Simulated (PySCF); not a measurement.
## Heteronuclear NMR

Molfile (atoms numbered from 1):
```
C5H8O2
     RDKit          3D

 15 15  0  0  0  0  0  0  0  0999 V2000
    2.7704    0.0492    0.0618 C   0  0  0  0  0  0  0  0  0  0  0  0
    1.4964   -0.5149    0.3383 O   0  0  0  0  0  0  0  0  0  0  0  0
    0.4356    0.1881   -0.0944 C   0  0  0  0  0  0  0  0  0  0  0  0
    0.5282    1.2349   -0.6833 O   0  0  0  0  0  0  0  0  0  0  0  0
   -0.8302   -0.4985    0.2527 C   0  0  0  0  0  0  0  0  0  0  0  0
   -1.9837   -0.3668   -0.7119 C   0  0  0  0  0  0  0  0  0  0  0  0
   -2.0253    0.3633    0.5808 C   0  0  0  0  0  0  0  0  0  0  0  0
    2.8610    1.0311    0.5312 H   0  0  0  0  0  0  0  0  0  0  0  0
    3.5034   -0.6397    0.4732 H   0  0  0  0  0  0  0  0  0  0  0  0
    2.9093    0.1612   -1.0156 H   0  0  0  0  0  0  0  0  0  0  0  0
   -0.6927   -1.4300    0.7834 H   0  0  0  0  0  0  0  0  0  0  0  0
   -2.6180   -1.2283   -0.8507 H   0  0  0  0  0  0  0  0  0  0  0  0
   -1.8004    0.2076   -1.6070 H   0  0  0  0  0  0  0  0  0  0  0  0
   -2.6889    0.0199    1.3591 H   0  0  0  0  0  0  0  0  0  0  0  0
   -1.8697    1.4309    0.5604 H   0  0  0  0  0  0  0  0  0  0  0  0
  1  2  1  0
  2  3  1  0
  3  4  2  0
  3  5  1  0
  5  6  1  0
  6  7  1  0
  7  5  1  0
  1  8  1  0
  1  9  1  0
  1 10  1  0
  5 11  1  0
  6 12  1  0
  6 13  1  0
  7 14  1  0
  7 15  1  0
M  END
```

Computational details: PBE0/pcSseg-1 with gauge-including orbitals, geometry from GFN2-xTB, in PySCF 2.14 (non-relativistic Hamiltonian, one conformer, equivalent nuclei averaged, no solvent model).

Task: Where does $^{17}$O resonate?

Result: 
```json
{"atoms": "O4", "environment": "ester carbonyl oxygen", "σ (ppm)": "-60.3", "δ (ppm)": "321.6"}
{"atoms": "O2", "environment": "ester alkoxy oxygen", "σ (ppm)": "141.7", "δ (ppm)": "137.7"}
```

Shieldings were converted by a linear fit to measured shifts: $^{17}$O (scatter 10.7 ppm rms, 12.2 ppm with the 3 outliers that the fit left out vs liquid water, solution or neat liquid). Occasional misses reach two or three times the rms, and more in compound classes unlike the fitted ones.

On a 300 MHz spectrometer $^{17}$O resonates near 40.7 MHz, so 1 ppm is 40.7 Hz.

Time and hardware: the PBE0/pcSseg-1 NMR shielding run behind this (15 atoms in its input) took 40 s (wall time) on one thread (processor not recorded).
